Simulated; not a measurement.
All-electron atom: He I in [He].

Calculated with a radial shooting solver on a logarithmic mesh with Libxc functionals: non-relativistic Kohn-Sham, LB94 model potential, spin-polarised, spherical densities, point nucleus.

Energy parts (hartree):
kinetic: 2.87140
electron-nucleus: -6.75695
Hartree: 2.04806
(The LB94 potential has no energy functional, so no total or exchange-correlation energy is given.)

Orbitals (lengths in bohr, moments of r in powers of bohr; r(max) is where P^2 peaks):
orbital  occ.  eigenvalue (hartree)  <r^4>  r(max)  <r^2>  <1/r>
1s          2              -0.85112  3.997  0.5650  1.196  1.689

The highest occupied level is 1s at -23.160 eV. For comparison, the ionisation energy in NIST's Atomic Spectra Database is 24.587 eV (measured). In exact Kohn-Sham theory the highest level is minus the ionisation energy, but local and semilocal functionals leave it too shallow, through self-interaction and a potential that decays too fast; potentials with the right tail come closer. Summed over all electrons, <r^2> = 2.393 bohr^2, which gives a Langevin (diamagnetic) susceptibility term of -1.9 x 10^-6 cm^3/mol.

Run time: the calculation behind this took 3.6 s of wall time on one thread (processor not recorded).
